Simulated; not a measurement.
The aim was a calculation of O$_{2}$Si, singlet, geometry from GFN2-xTB with BLYP/def2-SVP.

Here is a job for the program.
Input:
```yaml
crystal:
  periodic: [false, false, false]
  atoms:
    - {symbol: O, position_ang: [-0.00000000, -0.00000000, -1.49108470]}
    - {symbol: Si, position_ang: [0.00000000, 0.00000000, 0.00000000]}
    - {symbol: O, position_ang: [0.00000000, 0.00000000, 1.49108470]}
basis:
  gaussian:
    orbitals: def2-SVP
hamiltonian:
  xc: blyp
magnetization: {spin_polarized: true, initial_magnetization: 2}
```

It wrote (shortened):

```
Functional definition: BLYP
482 factors; their error is unknown
mean field evaluation 1: about -11952.8993 eV, gradient 4.7e1 eV
mean field evaluation 2: about -11908.6997 eV, gradient 1.1e2 eV
mean field evaluation 4: about -11961.4625 eV, gradient 2.2e0 eV
mean field evaluation 8: about -11961.4507 eV, gradient 9.1e-2 eV
mean field evaluation 16: about -11960.3412 eV, gradient 5.0e0 eV
mean field evaluation 32: about -11960.4552 eV, gradient 1.4e-1 eV
mean field -11961.45077305 eV, -439.5752081471 hartree, gradient 1.4e-5 eV, S^2 2.004962; 6 other end points of the search recorded, 0 dependent functions left out
reference -11961.45099844 eV, -439.5752164301 hartree; 16, 14 occupied and 30, 32 virtual orbitals, 482 factors
Total energy: -11961.45099844 eV, -439.5752164301 hartree
```

What went wrong, and how is it mended?

2 unpaired electrons were typed, another state of the same parity. The run ends without an error, but with the wrong result: -439.57522 Eh against -439.71586 Eh for the correct input (88.3 kcal/mol). Signs: <S^2> 2.00 in place of 0.00. Mend: 0.
```diff
   xc: blyp
-magnetization: {spin_polarized: true, initial_magnetization: 2}
```
